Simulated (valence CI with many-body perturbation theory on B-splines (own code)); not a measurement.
The numbers below are computed, except where a source is named.
**Fr³⁶⁺: magnetic and hyperfine properties of the levels**

Method: valence CI with perturbative core correlation (CI+MBPT): five valence electrons over a frozen Dirac-Fock core [Kr] 4d10, a basis of 7 s, 7 p, 7 d, 7 f, 4 g, 2 h functions for each j, with the one-electron correlation potential Σ1 (screened to all orders), the two-electron term Σ2, the three-electron term Σ3, Breit, model QED; selected single and double excitations, second order for the rest, scaled by the run's own slope (own B-spline code, finite nucleus).

No measured spectrum was set against this ion. As an estimate, large intervals hold to a few tenths of a per cent, small ones and those within an open d or f shell to about a per cent. Core correlation moves these levels by up to 7600 cm⁻¹, and in measured spectra 5 to 20 % of such shifts remained as error; rates that hang on mixing are uncertain with them. Among the levels kept, up to 650 cm⁻¹ of a level comes from second order outside the variational space, and about a tenth of that is noise between levels of different J, which matters for small intervals. Only levels of the ground parity were solved; by the run's estimate the other parity begins above the list, which can be wrong where configurations are misplaced.

A/g_I is the dipole constant over the nuclear g factor μ/I (μ in nuclear magnetons, uniformly magnetised nucleus), B/Q the quadrupole constant per barn. Both hold the static response of the core; the bare values leave it out. Large factors of s and p1/2 electrons are usually good to 5 to 10 %; those of open d and f shells near neutrality can be off by tens of per cent, and small factors of p3/2, d and f electrons come from cancelling terms and can be off by a factor of two or in sign, in half-filled shells by more. B is blank for J = 1/2, where it vanishes, and for nearly pure S terms. Energies count from the lowest level.

Levels are named by their leading jj configuration (3d3/2^4 stands for four electrons in 3d with j = 3/2), which in mixed levels can hold well under half, so a name can repeat and another be missing. Letters in brackets count levels of one name in rising energy.

| Level | E (eV) | g | A/g_I (MHz) | A/g_I bare | B/Q (MHz/b) | B/Q bare |
| --- | --- | --- | --- | --- | --- | --- |
| (4f5/2^5) J=5/2 | 0.000 | 0.633 | 10300 | 9490 | -8840 | -8060 |
| (4f5/2^4 4f7/2) J=7/2 [a] | 6.214 | 0.923 | 6900 | 6820 | -7430 | -6780 |
| (4f5/2^4 4f7/2) J=5/2 | 7.678 | 0.948 | 7470 | 7550 | -4920 | -4430 |
| (4f5/2^4 4f7/2) J=3/2 [a] | 8.309 | 0.875 | 8870 | 8850 | -2270 | -2010 |
| (4f5/2^4 4f7/2) J=1/2 | 9.293 | -0.299 | 22900 | 20200 |  |  |
| (4f5/2^4 4f7/2) J=9/2 [a] | 9.845 | 1.035 | 6070 | 6310 | -5850 | -5360 |
| (4f5/2^4 4f7/2) J=15/2 | 11.123 | 1.011 | 6660 | 6880 | 1370 | 1060 |
| (4f5/2^4 4f7/2) J=11/2 [a] | 11.601 | 1.062 | 6090 | 6430 | -3670 | -3410 |
| (4f5/2^4 4f7/2) J=7/2 [b] | 11.994 | 1.196 | 4420 | 5070 | -193 | -216 |
| (4f5/2^4 4f7/2) J=13/2 | 12.394 | 1.051 | 6290 | 6610 | -2610 | -2500 |
| (4f5/2^4 4f7/2) J=9/2 [b] | 14.318 | 1.202 | 4530 | 5220 | 4750 | 4230 |
| (4f5/2^3 4f7/2^2) J=5/2 [a] | 15.825 | 1.239 | 3980 | 4740 | -1640 | -1540 |
| (4f5/2^4 4f7/2) J=11/2 [b] | 16.494 | 1.202 | 4630 | 5320 | 6970 | 6220 |
| (4f5/2^3 4f7/2^2) J=9/2 [a] | 17.125 | 0.969 | 6220 | 6230 | -4370 | -3980 |
| (4f5/2^3 4f7/2^2) J=5/2 [b] | 17.260 | 1.062 | 6310 | 6680 | -6180 | -5580 |
| (4f5/2^3 4f7/2^2) J=15/2 [a] | 17.478 | 1.086 | 5680 | 6060 | -2550 | -2460 |
| (4f5/2^3 4f7/2^2) J=3/2 [a] | 17.693 | 0.718 | 9500 | 8950 | 263 | 199 |
| (4f5/2^3 4f7/2^2) J=11/2 [a] | 17.986 | 1.042 | 5820 | 6060 | -1760 | -1640 |
| (4f5/2^3 4f7/2^2) J=13/2 [a] | 18.127 | 1.036 | 5970 | 6210 | -3400 | -3150 |
| (4f5/2^4 4f7/2) J=3/2 [b] | 19.024 | 1.762 | -2560 | -605 | 2800 | 2490 |
| (4f5/2^3 4f7/2^2) J=1/2 | 19.110 | 0.332 | 18900 | 18000 |  |  |
| (4f5/2^3 4f7/2^2) J=17/2 [a] | 19.548 | 1.014 | 6280 | 6470 | 6240 | 5560 |
| (4f5/2^3 4f7/2^2) J=7/2 [a] | 19.692 | 0.977 | 6400 | 6460 | -1720 | -1620 |
| (4f5/2^3 4f7/2^2) J=7/2 [b] | 20.483 | 0.972 | 6740 | 6830 | 190 | 234 |
| (4f5/2^3 4f7/2^2) J=9/2 [b] | 21.562 | 1.028 | 5830 | 6020 | 4890 | 4370 |
| (4f5/2^3 4f7/2^2) J=15/2 [b] | 21.666 | 1.000 | 6470 | 6630 | 620 | 548 |
| (4f5/2^3 4f7/2^2) J=9/2 [c] | 21.686 | 1.039 | 6100 | 6370 | -838 | -783 |
| (4f5/2^3 4f7/2^2) J=19/2 | 21.977 | 1.042 | 6110 | 6380 | 8590 | 7670 |
| (4f5/2^3 4f7/2^2) J=11/2 [b] | 22.423 | 1.083 | 5690 | 6060 | 859 | 745 |
| (4f5/2^3 4f7/2^2) J=21/2 | 22.553 | 1.052 | 6120 | 6430 | 11300 | 10100 |
| (4f5/2^3 4f7/2^2) J=5/2 [c] | 22.556 | 1.015 | 6000 | 6160 | 1850 | 1680 |
| (4f5/2^3 4f7/2^2) J=13/2 [b] | 22.877 | 0.968 | 6870 | 6960 | -3360 | -2990 |
| (4f5/2^3 4f7/2^2) J=17/2 [b] | 22.949 | 1.008 | 6600 | 6810 | -281 | -253 |
| (4f5/2^3 4f7/2^2) J=3/2 [b] | 23.348 | 1.309 | -89.8 | 460 | 5040 | 4550 |
| (4f5/2^3 4f7/2^2) J=13/2 [c] | 23.427 | 1.068 | 6020 | 6380 | 2160 | 1890 |
| (4f5/2^3 4f7/2^2) J=5/2 [d] | 23.464 | 0.940 | 7530 | 7590 | 3310 | 2960 |
| (4f5/2^3 4f7/2^2) J=7/2 [c] | 23.706 | 1.390 | 2170 | 3290 | 4010 | 3570 |
| (4f5/2^3 4f7/2^2) J=9/2 [d] | 24.458 | 1.086 | 5650 | 6030 | 1040 | 934 |
| (4f5/2^3 4f7/2^2) J=11/2 [c] | 24.735 | 1.040 | 5900 | 6140 | 8080 | 7250 |
| (4f5/2^3 4f7/2^2) J=15/2 [c] | 25.004 | 1.101 | 5350 | 5760 | 2140 | 1840 |

Cost: the run behind this needed 9.8 min of wall time on one thread of Intel Xeon at 2.3 GHz. The host was shared, so the time is rough.
